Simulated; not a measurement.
Values are calculated unless marked as measured or tabulated.
Problem. All-electron atom: Am52+ in [Kr] 4d7. Code: a radial shooting solver on a logarithmic mesh with Libxc functionals. Model: scalar-relativistic Kohn-Sham, PBEsol, spin-polarised, spherical densities, finite nucleus; open shells are filled with parallel spins first (spin-orbit coupling, left out, can overturn this in heavy ions); Fermi nuclear charge, rms radius 5.9048 fm. Some entries of the table are withheld. Estimate them.

orbital,occ.,eigenvalue (hartree),<1/r> (bohr^-1)
1s up,1,-4704.688,129.9
1s down,1,-4704.683,129.9
2s up,1,-969.9773,30.66
2s down,1,-969.8115,30.66
2p up,3,-814.6592,25.17
2p down,3,-814.5138,25.17
3s up,1,-318.0485,11.38
3s down,1,-317.9549,11.38
3p up,3,-274.9674,9.852
3p down,3,-274.8649,9.854
3d up,5,-240.0904,9.099
3d down,5,-239.9447,9.099
4s up,1,(1),5.380
4s down,1,(2),5.379
4p up,3,-127.7689,4.799
4p down,3,-127.4054,4.796
4d up,5,-113.9722,4.449
4d down,2,-113.6054,4.447

Solution. 
(1) 4s up eigenvalue (hartree): -143.2910
(2) 4s down eigenvalue (hartree): -142.9196

Time and hardware: the calculation behind this took 0.17 s of wall time on one thread (processor not recorded).
